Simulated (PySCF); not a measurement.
Precursor series Ti NH2-CH3. Gas-phase values, no solvent. One relaxed conformer stands for each flexible species; it need not be the lowest.

Method: TPSSh-D3(BJ)/def2-TZVP // TPSS-D3(BJ)/def2-SVP (PySCF). All candidates: neutral, multiplicity 1. 

| Quantity | Result |
|---|---|
| LUMO | -2.00 eV |
| HOMO | -6.54 eV |
| HOMO–LUMO gap | 4.54 eV |

Task: Which member has these values?
A. [Ti(NH2)4]
B. [Ti(CH3)4]
C. [Ti(NH2)(CH3)3]
D. [Ti(NH2)3(CH3)]

Result: C, [Ti(NH2)(CH3)3]. The others give [Ti(NH2)4]: -1.25 eV, -6.01 eV, 4.76 eV; [Ti(CH3)4]: -2.03 eV, -6.78 eV, 4.75 eV; [Ti(NH2)3(CH3)]: -1.37 eV, -6.18 eV, 4.81 eV
